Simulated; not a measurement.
The antimony ion Sb4+, configuration [Ar] 3d10 4s1 4p6 4d10 5s2 (not the ground configuration).

Calculated with a radial shooting solver on a logarithmic mesh with Libxc functionals: scalar-relativistic Kohn-Sham, r2SCAN, spin-polarised, spherical densities, finite nucleus; open shells are filled with parallel spins first (spin-orbit coupling, left out, can overturn this in heavy ions); meta-GGA in the generalised Kohn-Sham scheme; Fermi nuclear charge, rms radius 4.6802 fm.

Energy parts (eV):
total: -176146.892
kinetic: 184229.624
electron-nucleus: -423570.830
Hartree: 67784.722
exchange-correlation: -4590.408

Orbitals (lengths in bohr, moments of r in powers of bohr):
| orbital | occ. | eigenvalue (eV) | <1/r> |
|---|---|---|---|
| 1s up | 1 | -30417.19 | 54.32 |
| 1s down | 1 | -30416.81 | 54.32 |
| 2s up | 1 | -4691.641 | 12.43 |
| 2s down | 1 | -4691.383 | 12.43 |
| 2p up | 3 | -4214.678 | 11.92 |
| 2p down | 3 | -4214.385 | 11.92 |
| 3s up | 1 | -970.3715 | 4.439 |
| 3s down | 1 | -970.0284 | 4.438 |
| 3p up | 3 | -813.7894 | 4.218 |
| 3p down | 3 | -813.4048 | 4.218 |
| 3d up | 5 | -575.3114 | 3.978 |
| 3d down | 5 | -574.8758 | 3.978 |
| 4s up | 1 | -205.2078 | 1.768 |
| 4s down | 0 | -203.0996 | 1.762 |
| 4p up | 3 | -156.4329 | 1.619 |
| 4p down | 3 | -154.5891 | 1.612 |
| 4d up | 5 | -84.5483 | 1.349 |
| 4d down | 5 | -83.1977 | 1.338 |
| 5s up | 1 | -52.5193 | 0.6878 |
| 5s down | 1 | -52.3538 | 0.6861 |

The highest occupied level is 5s down at -52.354 eV. The configuration is held as typed, so some empty levels lie below it. The density falls to 0.001 e/bohr^3 at r = 3.28 bohr.

The calculation behind this took 0.2 s of wall time on one thread (processor not recorded).
